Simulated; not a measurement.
Br2+, 33 electrons, occupied as [Ar] 3d10 4s2 4p3.

All-electron calculation, Dirac Kohn-Sham, exchange-only PBE, spin-unpolarised, spherical densities, point nucleus; open shells fill j = l - 1/2 first. Program: a radial shooting solver on a logarithmic mesh with Libxc functionals.

Energy parts (eV):
total: -70850.219
kinetic: 72696.534
electron-nucleus: -170443.922
Hartree: 29342.108
exchange: -2444.938

Orbitals (lengths in bohr, moments of r in powers of bohr):
| orbital | occ. | eigenvalue (eV) | <r^4> | <r> | <r^2> | small-component weight |
|---|---|---|---|---|---|---|
| 1s1/2 | 2 | -13337.74 | 0.00001560 | 0.04275 | 0.002461 | 1.61e-02 |
| 2s1/2 | 2 | -1755.183 | 0.003099 | 0.1893 | 0.04230 | 3.18e-03 |
| 2p1/2 | 2 | -1582.968 | 0.002133 | 0.1627 | 0.03251 | 3.18e-03 |
| 2p3/2 | 4 | -1535.446 | 0.002307 | 0.1666 | 0.03396 | 3.10e-03 |
| 3s1/2 | 2 | -260.3780 | 0.1946 | 0.5513 | 0.3498 | 7.67e-04 |
| 3p1/2 | 2 | -200.5173 | 0.2243 | 0.5569 | 0.3636 | 7.15e-04 |
| 3p3/2 | 4 | -193.6746 | 0.2414 | 0.5674 | 0.3773 | 6.95e-04 |
| 3d3/2 | 4 | -89.8524 | 0.3958 | 0.5871 | 0.4272 | 5.74e-04 |
| 3d5/2 | 6 | -88.7645 | 0.4067 | 0.5911 | 0.4331 | 5.69e-04 |
| 4s1/2 | 2 | -40.6131 | 13.00 | 1.595 | 2.892 | 1.26e-04 |
| 4p1/2 | 2 | -27.5126 | 25.18 | 1.850 | 3.934 | 9.48e-05 |
| 4p3/2 | 1 | -26.8714 | 26.93 | 1.882 | 4.071 | 9.21e-05 |
| 4d3/2 | 0 | -10.9024 | 202.9 | 3.053 | 10.89 | 3.65e-05 |
| 4d5/2 | 0 | -10.8627 | 205.8 | 3.066 | 10.97 | 3.63e-05 |
| 5s1/2 | 0 | -11.8354 | 451.9 | 3.983 | 17.75 | 2.76e-05 |

The highest occupied level is 4p3/2 at -26.871 eV. Summed over all electrons, <r^2> = 25.26 bohr^2, which gives a Langevin (diamagnetic) susceptibility term of -20 x 10^-6 cm^3/mol. For comparison, the ionisation energy in NIST's Atomic Spectra Database is 34.87 eV (measured). In exact Kohn-Sham theory the highest level is minus the ionisation energy, but local and semilocal functionals leave it too shallow, through self-interaction and a potential that decays too fast; potentials with the right tail come closer. The density falls to 0.001 e/bohr^3 at r = 3.57 bohr.

Beside tabulated values, note that spin-unpolarised runs miss the spin-polarisation part of the exchange energy of open shells.

The calculation behind this took 0.11 s of wall time on one thread (processor not recorded).
